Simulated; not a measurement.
Reactions of CH6Cl2O2Si2 (`O[SiH](O)C[SiH](Cl)Cl`).

Computed with an electronic-structure code on PBE0-D4/def2-TZVP structures; ΔE is electronic, products minus reactants. CCSD(T)/CBS is the MP2 limit (def2-TZVPP, def2-QZVPP) plus CCSD(T) − MP2 in def2-TZVPP, frozen cores. This one scheme is used for every species. Functionals use def2-TZVPP. B3LYP here is the variant with VWN-RPA as its local correlation; programs differ in this. Each species was taken in one conformer, which may not be the lowest.

| reaction | MP2/CBS(def2) (kJ/mol) | B3LYP-D4 (kJ/mol) |
| --- | --- | --- |
| `O[SiH](O)C[SiH](Cl)Cl` + `OC(F)(F)F` → `FC(F)(F)O[SiH](Cl)Cl` + `C[SiH](O)O` | -63 | -66 |
| `O[SiH](O)C[SiH](Cl)Cl` + ethane → `CC[SiH](Cl)Cl` + `C[SiH](O)O` | 22 | 23 |
| `O[SiH](O)C[SiH](Cl)Cl` + CH₃OH → `CO[SiH](O)O` + `C[SiH](Cl)Cl` | -98 | -99 |
| `O[SiH](O)C[SiH](Cl)Cl` + H₂S → `O[SiH](O)S` + `C[SiH](Cl)Cl` | -45 | -41 |
| `O[SiH](O)C[SiH](Cl)Cl` + `O[SiH](O)F` → `O[SiH](O)O[SiH](O)F` + `C[SiH](Cl)Cl` | -116 | -119 |
| `O[SiH](O)C[SiH](Cl)Cl` + `O[SiH2]F` → `O[SiH](O)C[SiH](O)F` + dichlorosilane | -7 | -11 |
| `O[SiH](O)C[SiH](Cl)Cl` + NH₃ → `NC[SiH](O)O` + dichlorosilane | 135 | 123 |
| `O[SiH](O)C[SiH](Cl)Cl` + `N[SiH](Cl)Cl` → `O[SiH](O)N[SiH](Cl)Cl` + `C[SiH](Cl)Cl` | -60 | -60 |
| `O[SiH](O)C[SiH](Cl)Cl` + NH₃ → `NC[SiH](Cl)Cl` + `O[SiH2]O` | 128 | 117 |
| `O[SiH](O)C[SiH](Cl)Cl` + dimethylamine → `CN(C)[SiH](O)O` + `C[SiH](Cl)Cl` | -52 | -51 |

Q: Give the CCSD(T)/CBS values in the same order. (Best estimate.)

A: The calculation gave: -64, 21, -99, -42, -118, -10, 127, -60, 123, -51 kJ/mol.

Largest T1 diagnostic: 0.012, for `O[SiH](O)O[SiH](O)F`.

Wall times of runs on species here (3 to 15 atoms): PBE0-D4/def2-TZVPP single point (24 runs), 0.25 to 14 s each on 2 to 4 threads, plus one NVIDIA H100 GPU for 6 of the runs; PBE0-D4/def2-TZVP vibrational analysis (15 runs), 2.9 s to 2.6 min each on 2 to 4 threads. They ran on AMD EPYC 7R13 or Arm Neoverse V1 (where recorded). Some hosts and some GPUs were shared, and the program was a development build.
